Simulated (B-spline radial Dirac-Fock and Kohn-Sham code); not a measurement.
# Two-hole binding energies of Pa

System: the free protactinium atom, configuration [Rn] 5f2 6d3 (an excited configuration).

Model: multi-electron Dirac-Fock with separately optimised hole states, Breit and Lamb-shift corrections added in first order. Program: a B-spline atomic structure program. U is the two-hole binding energy less the two single-hole energies, the effective repulsion of the holes after relaxation. Each two-hole energy is an average over J within one jj subconfiguration.

```csv
holes,E(a) (eV),E(b) (eV),E(ab) (eV),U (eV)
1s⁻¹ 2p1/2⁻¹,112596.0,20315.4,133516.8,605.3
1s⁻¹ 2p3/2⁻¹,112596.0,16732.8,129766.6,437.8
1s⁻¹ 3p1/2⁻¹,112596.0,5013.4,117790.5,181.1
1s⁻¹ 3p3/2⁻¹,112596.0,4183.0,116919.8,140.8
2p1/2⁻¹ 2p3/2⁻¹,20315.4,16732.8,37374.9,326.7
2s⁻¹ 3p1/2⁻¹,21116.4,5013.4,26262.4,132.6
2s⁻¹ 3d5/2⁻¹,21116.4,3445.6,24686.6,124.6
2p3/2⁻¹ 3s⁻¹,16732.8,5374.5,22228.0,120.7
3p1/2⁻¹ 3p3/2⁻¹,5013.4,4183.0,9279.8,83.4
3d3/2⁻²,3612.7,3612.7,7323.2,97.8
3d5/2⁻²,3445.6,3445.6,?,?
4f7/2⁻²,360.0,360.0,754.6,34.5
5p1/2⁻¹ 5p3/2⁻¹,250.5,200.6,468.0,16.8
5p3/2⁻²,200.6,200.6,417.8,16.6
```

Question: Give the missing two-hole energy and U.

Answer: E(ab) = 6985.2 eV and U = 94.0 eV.

Values without a named source are computed, but for edge energies of neutral atoms, which are taken from tables.
